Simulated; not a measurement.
Compare A (`OC1BC1`) with its isomer B (`BOC=C`).

Calculated with an electronic-structure code (gas phase, PBE0-D4/def2-TZVP geometries, no zero-point term in ΔE). CCSD(T)/CBS is the MP2 limit (def2-TZVPP, def2-QZVPP) plus CCSD(T) − MP2 in def2-TZVPP, frozen cores. DFT in def2-TZVPP. B3LYP here is the variant with VWN-RPA as its local correlation; programs differ in this. Each species was taken in one conformer, which may not be the lowest.

A:

```xyz
9

O     1.205    1.082   -0.566
C     0.013    0.357   -0.522
B    -0.920    0.433    0.682
C    -0.175   -0.867    0.393
H     1.855    0.558   -1.044
H    -0.466    0.194   -1.492
H    -1.535    1.080    1.459
H     0.587   -1.065    1.150
H    -0.564   -1.773   -0.059
```

B:

```xyz
9

B    -0.1545    1.2938   -1.2834
O     0.3310    0.1706   -0.7133
C    -0.1110   -0.2785    0.4983
C     0.3734   -1.3786    1.0454
H     0.3012    1.5962   -2.3441
H    -1.0024    1.9299   -0.7196
H    -0.8791    0.3370    0.9603
H     0.0024   -1.7078    2.0058
H     1.1391   -1.9625    0.5507
```

Problem. Which isomer does CCSD(T)/CBS put lower? Give the gap. (Best estimate.)

Solution. Computed: B, by 49.6 kcal/mol.

Problem. Give E(B) − E(A) in kcal/mol with B2PLYP, HF/def2-TZVPP, r2SCAN-D4, BLYP-D4, B3LYP-D4, CCSD/def2-TZVPP, CCSD(T)/def2-TZVPP. (Best estimate.)

Solution. The program gave: B2PLYP -51.3, HF/def2-TZVPP -55.0, r2SCAN-D4 -47.1, BLYP-D4 -52.7, B3LYP-D4 -51.4, CCSD/def2-TZVPP -50.3, CCSD(T)/def2-TZVPP -50.6. None reverses the order clearly.

Problem. Does the order hold for the free energy at 298.15 K (harmonic terms from PBE0-D4)? (An estimate is asked.)

Solution. The program gave: Yes: G(B) − G(A) = -49.4 kcal/mol, for one conformer each.

Largest T1 diagnostic: 0.014.

Leaving LDA and LC-ωPBE aside and taking each functional with its dispersion term where it has one, the values spread over 8.1 kcal/mol, from BLYP-D4 to PBE0-D4. LDA lies +2.6 kcal/mol from PBE without D4. From r2SCAN to r2SCAN0 (25 % exact exchange), in def2-TZVPP and without D4, E(B) − E(A) moves by +1.0 kcal/mol.

Wall-clock times of runs on species here (9 atoms): BLYP-D4/def2-TZVPP single point (2 runs), 0.65 to 2.4 s each; PBE0-D4/def2-TZVPP single point (2 runs), 0.9 to 2.7 s each; B3LYP-D4/def2-TZVPP single point (2 runs), 1.1 to 3.5 s each; PBE0-D4/def2-TZVP relaxation (2 runs), 6 to 24 s each; MP2/def2-QZVPP single point (2 runs), 6 to 25 s each; PBE0-D4/def2-TZVP vibrational analysis (2 runs), 33 s to 1.7 min each. They ran on 2 to 4 threads of Arm Neoverse V1 (where recorded). Some hosts were shared, and the program was a development build.
